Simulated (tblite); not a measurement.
Compound: C₅H₈F₃O (charge -1).
Z-matrix (Å and degrees, GFN2-xTB geometry), rows numbered from 1:
```
C 
C   1  1.5245
C   2  1.5201  1  112.80
C   3  1.5755  2  108.86  1   171.30
O   4  1.2866  3  116.43  2   -59.52
C   4  1.5864  3  103.93  2   175.18
F   6  1.3522  4  114.95  3    59.39
F   6  1.3489  4  113.53  3  -179.17
F   6  1.3740  4  113.79  3   -60.50
H   1  1.0886  2  110.37  3   -59.68
H   1  1.0901  2  110.46  3    59.87
H   1  1.0903  2  110.99  3  -179.94
H   2  1.0939  1  109.56  3  -121.77
H   2  1.0919  1  110.59  3   119.65
H   3  1.0938  2  111.06  1   -66.75
H   3  1.0922  2  109.56  1    53.87
H   4  1.1501  3  105.50  2    70.18
```

Method: GFN2-xTB as coded in tblite; computed harmonic values from a numerical Hessian at the method's own geometry, unscaled. Against measured fundamentals such values can be off by several per cent, at times by over 20. One conformer, not necessarily the lowest.

Harmonic wavenumbers (cm⁻¹): 50.5, 65.0, 90.4, 121.9, 188.6, 229.4, 233.8, 283.3, 329.5, 387.9, 457.3, 495.5, 548.5, 623.6, 722.5, 786.9, 858.5, 920.3, 957.7, 972.5, 1032.9, 1081.8, 1086.0, 1117.0, 1132.8, 1221.6, 1226.2, 1263.4, 1285.3, 1310.0, 1346.0, 1358.3, 1402.4, 1478.9, 1496.3, 1511.0, 1515.4, 2266.4, 2932.3, 2950.7, 2971.6, 2982.2, 2993.4, 3002.1, 3020.1.

A = 3000, B = 862.1, C = 781.5 MHz; mass 141.053 u (most abundant isotopes); point group C1, symmetry number 1.

Task: What is the zero-point energy?

Result: Half the sum of the wavenumbers: 27154 cm⁻¹ = 77.64 kcal/mol.

Task: Entropy at 298.15 K, 1 bar (ideal gas, RRHO, classical rotation)?

Result: Translation 40.77, rotation 29.45, vibration 29.59: S = 99.8 cal/(mol K).

Task: And Cp and H(298.15 K) − H(0)?

Result: Cp = 37.05 cal/(mol K), of which vibrations give 29.10 (their classical limit is 45 R = 89.4); H(298.15 K) − H(0) = 6.94 kcal/mol without the zero-point energy, 4.57 from vibrations.

Task: Which modes carry the vibrational entropy at 298.15 K?

Result: 50.5 cm⁻¹: 4.80; 65.0 cm⁻¹: 4.30; 90.4 cm⁻¹: 3.65; 121.9 cm⁻¹: 3.07; 188.6 cm⁻¹: 2.24; 229.4 cm⁻¹: 1.88 cal/(mol K); the other 39 give 9.64 together.

Task: What must be added to the electronic energy to get the Gibbs energy at 298.15 K and 1 bar?

Result: ZPE + [H(298.15 K) − H(0)] − T·S = 77.64 + 6.94 − 29.76 = 54.82 kcal/mol.

Task: Blend soft modes into free rotors: weight 1/[1 + (100 cm⁻¹/ν̃)⁴] for the oscillator and the rest for a rotor with moment μB/(μ + B), μ = h/(8π²ν), B = 10⁻⁴⁴ kg m². What vibrational entropy results?

Result: 27.01 cal/(mol K) in place of 29.59, which changes −T·S at 298.15 K by +0.77 kcal/mol.

Task: How do the functions run with temperature in this model?

Result: 
| T (K) | S (cal/(mol K)) | Cp (cal/(mol K)) | H − H(0) (kcal/mol) | G − H(0) (kcal/mol) | ln q(vib) |
| --- | --- | --- | --- | --- | --- |
| 150 | 79.4 | 24.0 | 2.42 | -9.48 | 3.22 |
| 250 | 93.7 | 32.7 | 5.26 | -18.16 | 5.92 |
| 400 | 112.0 | 45.9 | 11.17 | -33.61 | 9.77 |
| 600 | 133.4 | 59.8 | 21.83 | -58.19 | 14.67 |
| 900 | 160.3 | 72.7 | 41.88 | -102.38 | 21.49 |

q(vib) and H(0) count from the zero-point level.

Hindered rotation and anharmonicity are outside this model. Other conformers, if any are populated, would add a mixing term that is left out. The structure is chiral; the term R ln 2 for an equal mix with its mirror image is left out.

On an Arm Neoverse V1 with one thread, on a shared host, this took 0.55 s of wall time. This covers the Hessian and the dipole derivatives.
